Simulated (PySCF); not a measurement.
## Adding and removing an electron: LiAt

RHF-CCSD(T); PySCF, scalar-relativistic core potentials, basis sets Li cc-pVDZ, At cc-pVDZ-PP with ECP60. Neutral (RHF): singlet (closed shell), Re = 2.525 Å, ωe = 464 cm⁻¹, De = 3.27 eV.

LiAt⁺ (UHF): doublet (π ↑), Re = 2.857 Å, ωe = 286 cm⁻¹. The energies at the minima are -269.00635 hartree for LiAt and -268.71849 for LiAt⁺.

Task: Work out the adiabatic ionisation energy, without and with harmonic zero-point energies (1 hartree = 27.2114 eV, 1 eV = 8065.5 cm⁻¹), and the change of the bond length.

Result: At CCSD(T): 0.28786 hartree = 7.833 eV between the minima; the zero-point term (286.0 − 464.0)/2 cm⁻¹ = -0.011 eV makes it 7.822 eV. Re changes by +33.2 pm against the neutral. The electron leaves a π orbital, and the longer bond of the ion fits a bonding orbital, or a change in how ionic the bond is.

Correlated steps freeze 4 core orbitals. Correlated levels converge slowly with the basis: in double zeta they bind strong bonds too weakly, by up to about 1 eV, and carry superposition errors of some tenths. These are scalar-relativistic numbers at best; spin–orbit coupling would shift them, the dissociation energy most. Where the molecule has an RHF reference, its open-shell atoms are computed with UHF. States were picked by a PBE0 search and need not be the measured ground states.

Neutral and ion stand on different kinds of reference determinant, which adds to the error of the difference.
